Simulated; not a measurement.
`BOC(O)O` + `CC(C)N` → `BNC(C)C` + `OC(O)O`  (ligand exchange at a B–O bond)

Gas-phase electronic energies from the program, PBE0-D4/def2-TZVP geometries. CBS: MP2 limit from def2 TZ/QZ plus the TZ coupled-cluster correction, frozen cores. DFT in def2-TZVPP. Each species was taken in one conformer, which may not be the lowest.

```csv
species,ωB97X-V energy (Eh)
`BOC(O)O`,-291.69951
`CC(C)N`,-174.50774
`BNC(C)C`,-199.99411
`OC(O)O`,-266.21952
```

Problem. Work out ΔE.

Solution. ΔE = (-199.99411) + (-266.21952) − (-291.69951) − (-174.50774) = -0.00638 Eh = -16.8 kJ/mol. CCSD(T)/CBS gives -17.8 kJ/mol.

Largest T1 diagnostic among the species: 0.013.

In def2-TZVPP, CCSD(T) changes the Hartree–Fock value by −9.6 kJ/mol (the triples alone add −0.9 kJ/mol) and MP2 changes it by −11.1 kJ/mol.

Wall-clock times of runs on species here: PBE0-D4/def2-TZVP vibrational analysis (3 runs), 61 s to 2.9 min each. They ran on 2 to 4 threads of Arm Neoverse V2. Shared hosts; development build.
